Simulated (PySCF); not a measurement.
Gas-phase reaction: 2 Ga2H6 + 2 CH2Cl2 + 2 C4H6 (cyclic) → 4 Ga(CH3)2Cl + C2H4

Computed with PySCF and rigid-rotor harmonic-oscillator thermochemistry at 1 bar. † marks an energy on the PBE0/def2-TZVP geometry and frequencies; other levels use their own. All species are closed-shell singlets. Ga: all electrons, no relativistic terms. Ga2H6, Ga(CH3)2Cl: computed as isolated molecules; such fragments, hydroxides, amides, oligomers or adducts are transient or little studied in the gas.

```tsv
level	ΔH°(298 K), kJ
M06-2X/def2-TZVP†	-1228
PBE/def2-TZVP†	-1103
PBE0/def2-SVP†	___
PBE0/def2-TZVP	-1137
ωB97X-V/def2-TZVP†	___
```

**Question.** Complete the blanks.

**Answer.** 
- PBE0/def2-SVP†, ΔH°(298 K), kJ: -1135
- ωB97X-V/def2-TZVP†, ΔH°(298 K), kJ: -1146
